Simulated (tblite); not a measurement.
Compound: C₅H₁₃N₂PSi.
Numbering: `[CH2:1]=[N:2][Si@:3]([NH2:4])([PH2:5])[CH:6]1[CH2:7][CH2:8][CH2:9]1` (hydrogens: H10, H11 on C1; H12, H13 on N4; H14, H15 on P5; H16 on C6; H17, H18 on C7; H19, H20 on C8; H21, H22 on C9)

Structure optimised with GFN2-xTB, isolated species.

Q: What internal coordinates does the optimisation give?

A: 
```tsv
bond	length (pm)	order
C1=N2	124.6	double
N2–Si3	174.2	single
Si3–N4	172.6	single
Si3–P5	226.0	single
Si3–C6	191.2	single
C6–C7	153.9	single
C7–C8	153.3	single
C8–C9	153.3	single
C6–C9	153.8	single
C1–H10	108.7	single
C1–H11	109.7	single
N4–H12, N4–H13	100.7	single
P5–H14, P5–H15	138.3	single
C6–H16	109.1	single
C7–H17	108.8	single
C7–H18	108.9	single
C8–H19	108.9	single
C8–H20	108.9	single
C9–H21	109.3	single
C9–H22	108.9	single
```

Bonds in one row agree within 1 pm and their mean is given. Orders are formal, as drawn. A selection of angles:
```tsv
angle	degrees
N2–C1–H10	119.6
N2–C1–H11	124.5
H10–C1–H11	116.0
C1–N2–Si3	129.2
N2–Si3–N4	101.9
N2–Si3–P5	117.9
N2–Si3–C6	104.9
N4–Si3–P5	104.4
N4–Si3–C6	118.4
P5–Si3–C6	109.8
Si3–N4–H12	118.4
H12–N4–H13	110.6
Si3–P5–H14	93.1
H14–P5–H15	92.5
Si3–C6–C7	113.8
Si3–C6–C9	113.7
Si3–C6–H16	110.7
C7–C6–C9	89.0
C7–C6–H16	113.9
C9–C6–H16	114.3
C6–C7–C8	89.3
C6–C7–H17	116.5
C6–C7–H18	112.6
C8–C7–H17	116.3
C8–C7–H18	112.7
H17–C7–H18	108.6
C7–C8–C9	89.4
C7–C8–H19	116.3
C7–C8–H20	112.6
C9–C8–H19	116.2
C9–C8–H20	112.5
H19–C8–H20	108.9
C8–C9–H21	116.0
C8–C9–H22	112.8
C6–C9–C8	89.3
C6–C9–H21	116.2
C6–C9–H22	113.1
H21–C9–H22	108.6
H13–N4–Si3	118.0
```

Torsions: C1–N2–Si3–N4 122° (anticlinal); N2–Si3–C6–C7 -105° (anticlinal); Si3–C6–C7–C8 -102° (anticlinal); C6–C7–C8–C9 -13° (synperiplanar); C7–C8–C9–C6 13° (synperiplanar); Si3–C6–C9–C8 102° (anticlinal).

Si3 (four-coordinate silicon) is distorted tetrahedral (angles from 101.9° to 118.4°). The 4-membered ring C6–C7–C8–C9 has internal angles of 89.0° to 89.4°; it is puckered, 0.09 Å rms from its mean plane, widest ring torsion 13°. N4 (silicon-bound nitrogen) is pyramidal (angles 118.4°, 118.0° and 110.6°, sum 347.1°, 0.25 Å off the plane of its three neighbours). Of the pairs four or more bonds apart, P5···H21 is among the closest relative to their van der Waals radii: 2.74 Å, 91 % of the sum of Bondi's values. P5 (three-coordinate phosphorus) is pyramidal (angles 93.7°, 93.1° and 92.5°, sum 279.3°, 0.85 Å off the plane of its three neighbours). N2 (C=N nitrogen) is bent (angle 129.2°).

Point group: C1 (no symmetry element, even within 0.4 Å). Its lowest GFN2-xTB frequency is 12 cm⁻¹, too small to tell a flat minimum from a shallow saddle. One conformer, not necessarily the lowest (C1–N2–Si3–N4 122°, N2–Si3–N4–H -178° and 45°, N2–Si3–P5–H 33° and -60°, N2–Si3–C6–C7 -105°, Si3–C6–C7–C8 -102°, C6–C7–C8–C9 -13°, C7–C8–C9–C6 13°, Si3–C6–C9–C8 102°). 3 starts were optimised and ended at 0.00, 0.07 and 1.33 kcal/mol (GFN2-xTB); the lowest of these is shown.

All values are computed, not measured.

Wall time of the runs with 22 atoms in the input: GFN2-xTB harmonic vibrations run, 2 s; GFN2-xTB geometry optimisation, 4.8 s. They ran on one thread of Arm Neoverse N1. Each time covers all that its run computed. The hosts were shared with other jobs.
